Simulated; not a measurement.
GaF3 adduct: PBE0-D4/def2-SVP single points on relaxed structures, gas phase. Core potentials for Te, no spin–orbit coupling. Binding counts from free atoms in the multiplicity of their measured ground term, without zero-point energy. The structures are stationary points that may keep the symmetry of their start.

```json
{"species": "Ga(H2O)F3 (GaOF3H2)", "atoms": "7", "state": "singlet", "geometry": "PBE-D4/def2-SVP", "HOMO (eV)": "-10.53", "LUMO (eV)": "-1.02", "gap (eV)": "9.51", "binding per atom (eV)": "3.61", "point group (within 0.1 Å)": "–"}
{"species": "Ga(H2S)F3 (GaH2SF3)", "atoms": "7", "state": "singlet", "geometry": "PBE-D4/def2-SVP", "HOMO (eV)": "-9.82", "LUMO (eV)": "-0.85", "gap (eV)": "8.97", "binding per atom (eV)": "3.28", "point group (within 0.1 Å)": "–"}
{"species": "Ga(NH3)F3 (GaNF3H3)", "atoms": "8", "state": "singlet", "geometry": "PBE-D4/def2-SVP", "HOMO (eV)": "-9.95", "LUMO (eV)": "-0.45", "gap (eV)": "9.50", "binding per atom (eV)": "3.60", "point group (within 0.1 Å)": "–"}
{"species": "Ga(PH3)F3 (GaPH3F3)", "atoms": "8", "state": "singlet", "geometry": "PBE0-D4/def2-SVP", "HOMO (eV)": "-9.61", "LUMO (eV)": "-0.58", "gap (eV)": "9.03", "binding per atom (eV)": "3.19", "point group (within 0.1 Å)": "–"}
{"species": "Ga(OMe2)F3 (C2H6F3GaO)", "atoms": "13", "state": "singlet", "geometry": "PBE-D4/def2-SVP", "HOMO (eV)": "-9.64", "LUMO (eV)": "-0.44", "gap (eV)": "9.21", "binding per atom (eV)": "3.90", "point group (within 0.1 Å)": "Cs"}
{"species": "Ga(NMe3)F3 (C3H9F3GaN)", "atoms": "17", "state": "singlet", "geometry": "PBE-D4/def2-SVP", "HOMO (eV)": "-9.15", "LUMO (eV)": "0.00", "gap (eV)": "9.15", "binding per atom (eV)": "3.96", "point group (within 0.1 Å)": "C3v"}
```

**Question.** Estimate the rows for Ga(TeMe2)F3 (C2H6F3GaTe) (singlet, PBE-D4/def2-SVP geometry); Ga(py)F3 (C5H5F3GaN) (singlet, r2SCAN-D4/def2-SVP geometry); Ga(IMe)F3 (C5H8F3GaN2) (singlet, PBE-D4/def2-SVP geometry).

**Answer.** 
```csv
species,atoms,state,geometry,HOMO (eV),LUMO (eV),gap (eV),binding per atom (eV),point group (within 0.1 Å)
Ga(TeMe2)F3 (C2H6F3GaTe),13,singlet,PBE-D4/def2-SVP,-8.10,-1.58,6.52,3.67,–
Ga(py)F3 (C5H5F3GaN),15,singlet,r2SCAN-D4/def2-SVP,-9.07,-2.51,6.57,4.78,–
Ga(IMe)F3 (C5H8F3GaN2),19,singlet,PBE-D4/def2-SVP,-8.19,-0.96,7.23,4.44,Cs
```

The gap (eV) runs from 6.52 (Ga(TeMe2)F3) to 9.51 (Ga(H2O)F3).

Run times: 27 of the runs behind this (inputs of 7 to 19 atoms) took 1.1 to 35 s of wall time each (median 8 s), on 2 to 4 threads of various AMD EPYC and Arm Neoverse processors. For example: PBE0-D4/def2-SVP single point (9 runs, 7 to 19 atoms), 1.1 to 12 s each on 2 to 4 threads; PBE-D4/def2-SVP relaxation (7 runs, 7 to 19 atoms), 7.5 to 35 s each on 2 to 4 threads; r2SCAN-D4/def2-SVP relaxation (15 atoms), 19 s on 4 threads; PBE0-D4/def2-SVP relaxation (8 atoms), 25 s on 2 threads. Launch command of the longest: `dft run in.yaml --threads 4 --pin off --events-out ev --progress --plain --max-ram 4787MiB`. The times give a sense of scale, and aren't a controlled comparison. The hosts were shared, and the program was a development build.
